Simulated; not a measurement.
The actinium ion Ac34+, 55 electrons, occupied as [Kr] 4d10 4f9.

Method: Dirac Kohn-Sham, PBE, spin-unpolarised, spherical densities, point nucleus; open shells are shared between the two j in proportion to 2j + 1; computed with a radial shooting solver on a logarithmic mesh with Libxc functionals.

Energy parts (hartree):
| part | energy |
|---|---|
| total | -25186.2641 |
| kinetic | 30479.8774 |
| electron-nucleus | -62232.7059 |
| Hartree | 6970.6176 |
| exchange-correlation | -404.0532 |

Orbitals (lengths in bohr, moments of r in powers of bohr):
orbital	occ.	eigenvalue (hartree)	<1/r>
1s1/2	2	-3971.675	116.1
2s1/2	2	-767.4265	29.12
2p1/2	2	-740.7010	29.02
2p3/2	4	-621.1325	21.94
3s1/2	2	-222.8816	10.65
3p1/2	2	-210.8297	10.55
3p3/2	4	-183.3613	8.682
3d3/2	4	-164.1921	8.580
3d5/2	6	-158.5171	8.192
4s1/2	2	-84.55152	4.691
4p1/2	2	-79.16480	4.589
4p3/2	4	-71.57751	3.959
4d3/2	4	-62.98411	3.805
4d5/2	6	-61.51107	3.674
4f5/2	3.85714	-50.48199	3.456
4f7/2	5.14286	-50.07505	3.408

The highest occupied level is 4f7/2 at -1362.6 eV. The density falls to 0.001 e/bohr^3 at r = 1.09 bohr. Summed over all electrons, <r^2> = 4.220 bohr^2, which gives a Langevin (diamagnetic) susceptibility term of -3.34 x 10^-6 cm^3/mol. For comparison, the ionisation energy in NIST's Atomic Spectra Database is 1380 eV (theoretical). In exact Kohn-Sham theory the highest level is minus the ionisation energy, but local and semilocal functionals leave it too shallow, through self-interaction and a potential that decays too fast; potentials with the right tail come closer.

Beside tabulated values, note that spin-unpolarised runs miss the spin-polarisation part of the exchange energy of open shells.

Timing: the calculation behind this took 0.16 s of wall time on one thread (processor not recorded).
